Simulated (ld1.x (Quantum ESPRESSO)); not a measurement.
## arsenic: TM pseudisation with PBE, scalar-relativistic reference atom.

The input file (ld1.x (Quantum ESPRESSO) 7.5):

```
&input
   title='As', zed=33., rel=1, dft='PBE', iswitch=3,
   config='[Ar] 3d10 4s1.75 4p3.25 4f-2',
   nld=4, rlderiv=1.50, eminld=-5.0, emaxld=5.0, deld=0.02
 /
 &inputp
   pseudotype=2, tm=.true., lloc=-2, rcloc=0.95,
   nlcc=.true., new_core_ps=.true., rcore=0.80,
   file_pseudopw='As.UPF', file_wfcaegen='ae.wfc', file_wfcncgen='nc.wfc', file_beta='beta', file_chi='chi'
 /
4
4S  1  0   1.75   0.00  1.30  1.30  0.0
4P  2  1   3.25   0.00  1.35  1.35  0.0
3D  3  2  10.00   0.00  0.80  0.80  0.0
4F  4  3  -2.00   0.15  1.30  1.30  0.0
 &test
   configts(1)='3d10 4s1.75 4p3.25'
 /
```

Command:

```bash
ld1.x < As.in > As.out
```

Output (shortened: banner, matrices, multipoles, cross overlaps and the repeated all-electron block are left out):

```
Program LD1 v.7.5
     --------------------------- All-electron run ----------------------------

     As
     scalar relativistic calculation

     atomic number is 33.00
     dft =PBE   lsd =0 sic =0 latt =0  beta=0.20 tr2=1.0E-14
     Exchange-correlation= PBE
                           (   1   4   3   4   0   0   0)
     mesh =1209 r(mesh) =  99.83237 a.u. xmin = -7.00 dx = 0.01250
     1 Ry =  13.60569312 eV, c = 137.03599908

     n l     nl                  e(Ry)          e(Ha)          e(eV)
     1 0     1S 1( 2.00)      -861.4019      -430.7010    -11719.9706
     2 0     2S 1( 2.00)      -109.3062       -54.6531     -1487.1862
     2 1     2P 1( 6.00)       -95.8480       -47.9240     -1304.0784
     3 0     3S 1( 2.00)       -14.0192        -7.0096      -190.7406
     3 1     3P 1( 6.00)        -9.8570        -4.9285      -134.1108
     3 2     3D 1(10.00)        -3.0185        -1.5092       -41.0682
     4 0     4S 1( 1.75)        -1.0819        -0.5410       -14.7206
     4 1     4P 1( 3.25)        -0.3940        -0.1970        -5.3608

     final scf error:  4.4E-15 reached in  39 iterations

     Etot =   -4521.445418 Ry,   -2260.722709 Ha,  -61517.398832 eV

     Ekin =    4608.493486 Ry,    2304.246743 Ha,   62701.748126 eV
     Encl =  -10897.457882 Ry,   -5448.728941 Ha, -148267.467769 eV
     Eh   =    1934.704755 Ry,     967.352377 Ha,   26322.999177 eV
     Exc  =    -167.185776 Ry,     -83.592888 Ha,   -2274.678366 eV

     normalization and overlap integrals

     s(1S/1S) =  1.000000  <r> =   0.0455  <r2> =    0.0028  r(max) =   0.0296
     s(2S/2S) =  1.000000  <r> =   0.2028  <r2> =    0.0485  r(max) =   0.1701
     s(2P/2P) =  1.000000  <r> =   0.1772  <r2> =    0.0385  r(max) =   0.1358
     s(3S/3S) =  1.000000  <r> =   0.5983  <r2> =    0.4125  r(max) =   0.5239
     s(3P/3P) =  1.000000  <r> =   0.6171  <r2> =    0.4476  r(max) =   0.5239
     s(3D/3D) =  1.000000  <r> =   0.6779  <r2> =    0.5814  r(max) =   0.4740
     s(4S/4S) =  1.000000  <r> =   1.9335  <r2> =    4.3088  r(max) =   1.6136
     s(4P/4P) =  1.000000  <r> =   2.5357  <r2> =    7.6351  r(max) =   1.9709

     ------------------------ End of All-electron run ------------------------

     --------------------- Generating NC pseudopotential ---------------------

      Generating local potential from pseudized AE potential:
      Matching radius rcloc =   0.9500
      Enforcing V''(0)=0 (lloc=-2)

      Local pseudo, rcloc= 0.955 Estimated cut-off energy=    34.38 Ry

      Computing core charge for nlcc:

       r > 0.80 : true rho core
      Core charge pseudized with two Bessel functions
      Integrated core pseudo-charge :  10.38

      Wfc   4S  rcut= 1.289  Using Troullier-Martins method

      Wfc   4P  rcut= 1.355  Using Troullier-Martins method

      Wfc   3D  rcut= 0.801  Using Troullier-Martins method

      Wfc   4F  rcut= 1.289  Using Troullier-Martins method

     ------------------- End of pseudopotential generation -------------------

     Computing logarithmic derivative in   1.50646
     Computing logarithmic derivative in   1.50646
     Computing the partial wave expansion
     R is outside the sphere for l=    0 j= 0.00
     R is outside the sphere for l=    1 j= 0.00
     R is outside the sphere for l=    2 j= 0.00
     R is outside the sphere for l=    3 j= 0.00

     ---------------------- Testing the pseudopotential ----------------------

     As
     scalar relativistic calculation

     atomic number is 33.00   valence charge is 15.00
     dft =PBE   lsd =0 sic =0 latt =0  beta=0.20 tr2=1.0E-14
     mesh =1209 r(mesh) =  99.83237 xmin = -7.00 dx = 0.01250

     n l     nl             e AE (Ry)        e PS (Ry)    De AE-PS (Ry)
     3 2     3D   1(10.00)       -3.01846       -3.01851        0.00006
     1 0     4S   1( 1.75)       -1.08195       -1.08194       -0.00000
     2 1     4P   1( 3.25)       -0.39401       -0.39400       -0.00001

     eps = 4.3E-15  iter = 15

     Etot =   -4521.445418 Ry,   -2260.722709 Ha,  -61517.398832 eV
     Etotps =  -252.172210 Ry,    -126.086105 Ha,   -3430.977706 eV

     Ekin =     306.427599 Ry,     153.213799 Ha,    4169.159876 eV
     Encl =    -507.483018 Ry,    -253.741509 Ha,   -6904.658212 eV
     Ehrt =     195.073889 Ry,      97.536944 Ha,    2654.115466 eV
     Ecxc =     -64.631827 Ry,     -32.315913 Ha,    -879.360803 eV
     (Ecc =     -27.833688 Ry,     -13.916844 Ha,    -378.696616 eV)
     Epseu=    -181.558853 Ry,     -90.779426 Ha,   -2470.234033 eV

     ---------------------- End of pseudopotential test ----------------------
```

Note: ghost state, extra bound levels that the all-electron valence spectrum of the same l lacks: s at -16.6 eV. A true bound ghost makes a file unfit for plane-wave use.

Generation and configuration tests took about 3.7 s on one core of a shared server CPU.

Transferability test of the new file with ld1.x, input:

```
&input
   title='As', zed=33., rel=1, dft='PBE', iswitch=2,
   config='[Ar] 3d10 4s1.75 4p3.25 4f-2'
 /
 &test
   file_pseudo='As.UPF', nconf=8,
   configts(1)='3d10 4s1.75 4p3.25',
   configts(2)='3d10 4s2 4p3',
   configts(3)='3d10 4s2 4p2',
   configts(4)='3d10 4s2 4p1',
   configts(5)='3d10 4s1 4p4',
   configts(6)='3d10 4s2 4p3.3',
   configts(7)='3d9 4s2 4p4',
   configts(8)='3d9 4s2 4p3'
 /
```

```bash
ld1.x < As.test.in > As.test.out
```

Pseudopotential blocks of its output, shortened (energy terms left out; the distinct warnings before each block abridged to one line each):

```
     ---------------------- Testing the pseudopotential ----------------------

     n l     nl             e AE (Ry)        e PS (Ry)    De AE-PS (Ry)
     3 2     3D   1(10.00)       -3.01846       -3.01851        0.00006
     1 0     4S   1( 1.75)       -1.08195       -1.08194       -0.00000
     2 1     4P   1( 3.25)       -0.39401       -0.39400       -0.00001

     eps = 2.4E-15  iter =  9

     Etot =   -4521.445418 Ry,   -2260.722709 Ha,  -61517.398832 eV
     Etotps =  -252.172210 Ry,    -126.086105 Ha,   -3430.977703 eV

     ---------------------- End of pseudopotential test ----------------------

          BEWARE! Errors in PS-KS equations
     Warning: n=1, l=0 expected 0 nodes, found 1
     Warning: n=2, l=1 expected 0 nodes, found 1
     Warning: n=3, l=2 expected 0 nodes, found 1
     ---------------------- Testing the pseudopotential ----------------------

     n l     nl             e AE (Ry)        e PS (Ry)    De AE-PS (Ry)
     3 2     3D   1(10.00)       -2.98741       -0.00177       -2.98563  !
     1 0     4S   1( 2.00)       -1.06528       -1.07351        0.00823  !
     2 1     4P   1( 3.00)       -0.38182       -0.00000       -0.38182  !

     eps = 2.7E-15  iter =139

     Etot =   -4521.616832 Ry,   -2260.808416 Ha,  -61519.731037 eV
     Etotps =   -29.998458 Ry,     -14.999229 Ha,    -408.149808 eV
     dEtot_ae =      -0.171414 Ry
     dEtot_ps =     222.173752 Ry,   Delta E=    -222.345166 Ry

     ---------------------- End of pseudopotential test ----------------------

          BEWARE! Errors in PS-KS equations
     ---------------------- Testing the pseudopotential ----------------------

     n l     nl             e AE (Ry)        e PS (Ry)    De AE-PS (Ry)
     3 2     3D   1(10.00)       -3.70427       -3.72518        0.02091  !
     1 0     4S   1( 2.00)       -1.71657       -1.71961        0.00305
     2 1     4P   1( 2.00)       -0.98044       -0.98265        0.00222

     eps = 1.6E-15  iter = 15

     Etot =   -4520.944389 Ry,   -2260.472195 Ha,  -61510.581986 eV
     Etotps =  -251.670311 Ry,    -125.835155 Ha,   -3424.149018 eV
     dEtot_ae =       0.501029 Ry
     dEtot_ps =       0.501899 Ry,   Delta E=      -0.000870 Ry

     ---------------------- End of pseudopotential test ----------------------

          BEWARE! Errors in PS-KS equations
     ---------------------- Testing the pseudopotential ----------------------

     n l     nl             e AE (Ry)        e PS (Ry)    De AE-PS (Ry)
     3 2     3D   1(10.00)       -4.55237       -0.17106       -4.38131  !
     1 0     4S   1( 2.00)       -2.45831       -2.45831        0.00000
     2 1     4P   1( 1.00)       -1.66610       -0.03205       -1.63405  !

     eps = 3.0E-16  iter = 40

     Etot =   -4519.627442 Ry,   -2259.813721 Ha,  -61492.664003 eV
     Etotps =   -34.492954 Ry,     -17.246477 Ha,    -469.300541 eV
     dEtot_ae =       1.817976 Ry
     dEtot_ps =     217.679256 Ry,   Delta E=    -215.861280 Ry

     ---------------------- End of pseudopotential test ----------------------

          ---------------------- Testing the pseudopotential ----------------------

     n l     nl             e AE (Ry)        e PS (Ry)    De AE-PS (Ry)
     3 2     3D   1(10.00)       -3.10880       -3.11606        0.00726  !
     1 0     4S   1( 1.00)       -1.12970       -1.13016        0.00046
     2 1     4P   1( 4.00)       -0.42908       -0.42935        0.00026

     eps = 6.2E-16  iter = 14

     Etot =   -4520.924689 Ry,   -2260.462344 Ha,  -61510.313946 eV
     Etotps =  -251.651153 Ry,    -125.825577 Ha,   -3423.888363 eV
     dEtot_ae =       0.520729 Ry
     dEtot_ps =       0.521057 Ry,   Delta E=      -0.000327 Ry

     ---------------------- End of pseudopotential test ----------------------

          BEWARE! Errors in PS-KS equations
     ---------------------- Testing the pseudopotential ----------------------

     n l     nl             e AE (Ry)        e PS (Ry)    De AE-PS (Ry)
     3 2     3D   1(10.00)       -2.80484       -0.02296       -2.78188  !
     1 0     4S   1( 2.00)       -0.89417       -1.11718        0.22301  !
     2 1     4P   1( 3.30)       -0.22500       -0.00028       -0.22472  !

     eps = 3.2E-15  iter =146

     Etot =   -4521.707525 Ry,   -2260.853762 Ha,  -61520.964971 eV
     Etotps =   -30.298573 Ry,     -15.149286 Ha,    -412.233081 eV
     dEtot_ae =      -0.262106 Ry
     dEtot_ps =     221.873637 Ry,   Delta E=    -222.135744 Ry

     ---------------------- End of pseudopotential test ----------------------

          BEWARE! Errors in PS-KS equations
     ---------------------- Testing the pseudopotential ----------------------

     n l     nl             e AE (Ry)        e PS (Ry)    De AE-PS (Ry)
     3 2     3D   1( 9.00)       -3.77219       -0.07425       -3.69794  !
     1 0     4S   1( 2.00)       -1.23125       -1.23125        0.00000
     2 1     4P   1( 4.00)       -0.47511       -0.01674       -0.45836  !

     eps = 9.7E-15  iter = 35

     Etot =   -4518.669653 Ry,   -2259.334826 Ha,  -61479.632622 eV
     Etotps =   -31.031412 Ry,     -15.515706 Ha,    -422.203872 eV
     dEtot_ae =       2.775765 Ry
     dEtot_ps =     221.140798 Ry,   Delta E=    -218.365033 Ry

     ---------------------- End of pseudopotential test ----------------------

          BEWARE! Errors in PS-KS equations
     ---------------------- Testing the pseudopotential ----------------------

     n l     nl             e AE (Ry)        e PS (Ry)    De AE-PS (Ry)
     3 2     3D   1( 9.00)       -4.53032       -3.36691       -1.16341  !
     1 0     4S   1( 2.00)       -1.92242       -1.92242        0.00000
     2 1     4P   1( 3.00)       -1.11857       -0.43798       -0.68059  !

     eps = 1.6E-15  iter = 28

     Etot =   -4517.880920 Ry,   -2258.940460 Ha,  -61468.901362 eV
     Etotps =   -63.294622 Ry,     -31.647311 Ha,    -861.167207 eV
     dEtot_ae =       3.564498 Ry
     dEtot_ps =     188.877588 Ry,   Delta E=    -185.313089 Ry

     ---------------------- End of pseudopotential test ----------------------
```
